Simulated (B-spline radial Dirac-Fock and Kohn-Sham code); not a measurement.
# Cross section and asymmetry of the 5d5/2 subshell of Bh⁴⁺

System: bohrium as Bh⁴⁺, 1s2 2s2 2p6 3s2 3p6 3d10 4s2 4p6 4d10 4f14 5s2 5p6 5d10 5f14 6s2 6p6 6d3 (predicted ground configuration). The computed 5d5/2 threshold is 260.0 eV; without correlation, outer thresholds are uncertain by 1 to 2 eV. With an open shell the threshold is an average over the terms of the final ion.

Method: the independent-particle Dirac-Slater model, thresholds from Dirac-Fock. Computed with an atomic code on a B-spline grid. Interchannel coupling and autoionising resonances are not included, so magnitudes near threshold are approximate.

| kinetic energy (eV) | σ (Mb) | β |
| --- | --- | --- |
| 1.5 | 0.460 | 0.28 |
| 2.3 | 0.454 | 0.39 |
| 3.7 | 0.444 | 0.52 |
| 5.7 | 0.429 | 0.68 |
| 9.0 | 0.407 | 0.84 |
| 14.0 | 0.376 | 0.98 |
| 21.9 | 0.335 | 1.06 |
| 34.2 | 0.284 | 0.97 |
| 53.5 | 0.232 | 0.59 |
| 83.7 | 0.189 | -0.11 |
| 130.9 | 0.170 | -0.71 |
| 204.6 | 0.171 | -0.69 |
| 319.9 | 0.174 | -0.20 |

The cross section has a minimum of 0.17 Mb near 164 eV kinetic energy, a Cooper minimum, where a dipole matrix element changes sign; it needs a radial node in the bound orbital. It is largest at the lowest energy, 0.460 Mb. β ranges from -0.79 (at 163.6 eV) to 1.06.
